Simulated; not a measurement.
Reactions of C2H5BOSi, SMILES `BO[SiH2]C#C`.

Computed with an electronic-structure code on PBE0-D4/def2-TZVP structures; ΔE is electronic, products minus reactants. CCSD(T)/CBS is the MP2 limit (def2-TZVPP, def2-QZVPP) plus CCSD(T) − MP2 in def2-TZVPP, frozen cores. This one scheme is used for every species, atoms too. DFT in def2-TZVPP. Open shells (•) are unrestricted, without spin–orbit coupling. Spin–orbit coupling would lower the free atoms: a little for B, C, O, Si. def2 core potentials past Kr. Bonds to Ge, In are less sure, by a few kJ/mol each and by 10 to 20 or more in all where they break to atoms, as the def2 sets lack core-valence functions. Scalar relativity is left out up to krypton. Each species was taken in one conformer, which may not be the lowest.

| reaction | ωB97X-V (kJ/mol) |
| --- | --- |
| `BO[SiH2]C#C` + PH₃ → `C#C[SiH2]P` + `BO` | 65 |
| `BO[SiH2]C#C` → `B/C=C1\O[SiH2]1` | 190 |
| `BO[SiH2]C#C` + `[CH3][GeH2][CH2]N` → `C#C[SiH2]CN` + `B[O][GeH2][CH3]` | 35 |
| `BO[SiH2]C#C` + H–F → `BO[SiH2]F` + acetylene | -113 |
| `BO[SiH2]C#C` + H₂S → `C#C[SiH2]S` + `BO` | 30 |
| `BO[SiH2]C#C` → B• + 2 C• + 5 H• + O• + Si• | 4036 |
| `BO[SiH2]C#C` + `C=[C]([AlH2])[GeH3]` → `C#C[SiH2][AlH2]` + `BO[C](=C)[GeH3]` | 158 |
| `BO[SiH2]C#C` → `B[O]`• + `C#C[SiH2]`• | 458 |
| `BO[SiH2]C#C` + `O[SiH2][GeH2][F]` → `BO[SiH2][GeH2][F]` + `C#C[SiH2]O` | 2 |
| `BO[SiH2]C#C` + `[CH3][In]([F])[Cl]` → `BO[SiH2]C` + `C#[C][In]([F])[Cl]` | 8 |

Problem. Give the CCSD(T)/CBS values in the same order. (Best estimate.)

Solution. The calculation gave: 65, 215, 42, -107, 31, 4034, 169, 476, 2, 12 kJ/mol.

Largest T1 diagnostic: 0.040, for `B[O]`•, so its coupled-cluster energy is less sure.

Wall-clock times of runs on species here (2 to 13 atoms): PBE0-D4/def2-TZVPP single point (24 runs), 0.15 to 6.5 s each on 2 to 4 threads; CCSD(T)/def2-QZVPP single point (6 runs), 0.75 to 37 s each on 2 threads; PBE0-D4/def2-TZVP relaxation (24 runs), 0.6 s to 2.6 min each on 2 to 4 threads; PBE0-D4/def2-TZVP vibrational analysis (17 runs), 1.2 s to 4.1 min each on 2 to 4 threads. They ran on various AMD EPYC, Arm Neoverse and Intel Xeon processors (where recorded). Some hosts were shared, so the times are rough. The program was a development build.
